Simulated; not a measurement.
Born–Oppenheimer molecular dynamics of H$_{9}$NSi$_{2}$Sn (13 atoms, charge 0, multiplicity 1). It starts at the highest image of a converged band. Of that band: The profile has 2 maxima (images 3, 5) with wells between them (image 4): this band takes more than one step, which may be the mechanism or a detour left from its start path. A structure lower than the first end lies on the path between it and the top, so the climb from that side starts below the end, which may itself be a saddle point or a shallow side well. Neighbouring images differ by up to 2.5 eV, so the band resolves the path poorly. A vibrational analysis at the climbing image gives one clearly imaginary mode, 1362i cm⁻¹: a first-order saddle point.

Theory: RKS PBE-D4/def2-SVP.

| Property | Result |
| --- | --- |
| ensemble | NVE (velocity Verlet) |
| time step | 0.5 fs |
| steps asked | 200 |
| starting velocities drawn for | 300 K |
| seed | 5576 |

First frame:

```xyz
13
Properties=species:S:1:pos:R:3
Si -2.025 1.094 0.642
N -0.513 0.245 1.436
Sn 1.382 -0.181 0.557
Si 0.740 -1.049 -1.791
H -1.888 2.614 0.693
H -1.790 0.754 -0.819
H -1.812 -0.254 1.530
H -0.444 0.514 2.429
H 2.174 -1.359 1.554
H 2.327 1.280 0.523
H 0.437 0.092 -2.719
H -0.461 -1.945 -1.673
H 1.894 -1.839 -2.348
```

Question: How far do the bonds stretch over the last three quarters of this one trajectory? (Pairs bonded in most of those frames.)

Answer: 
```
   bond  mean (Å)  spread (Å)  shortest  longest
 Si1–N2     1.756       0.049      1.67     1.82
 Si1–H5     1.567       0.103      1.38     1.78
 Si1–H6     1.546       0.080      1.40     1.70
 Si1–H7     1.625       0.189      1.28     1.91
 N2–Sn3     2.082       0.025      2.04     2.12
  N2–H8     1.027       0.007      1.01     1.04
Sn3–Si4     2.587       0.014      2.57     2.61
 Sn3–H9     1.741       0.022      1.71     1.78
Sn3–H10     1.741       0.013      1.72     1.77
Si4–H11     1.510       0.050      1.43     1.58
Si4–H12     1.507       0.039      1.45     1.56
Si4–H13     1.507       0.015      1.48     1.53
```

Mean temperature of the second half: 983 K. The conserved energy stayed within 0.45 meV per atom of its start (net change -0.075 meV per atom), so the integration is sound. The kinetic energy rose, since the run started high on the potential surface and went downhill. A run of 0.1 ps of so small a system gives no equilibrium averages. The orbitals stay closed-shell, which can raise the energy where a bond breaks towards radicals; this wasn't checked here.

The run took 9.2 min on 2 threads of Arm Neoverse V2, on a shared host, peak memory 0.16 GiB.
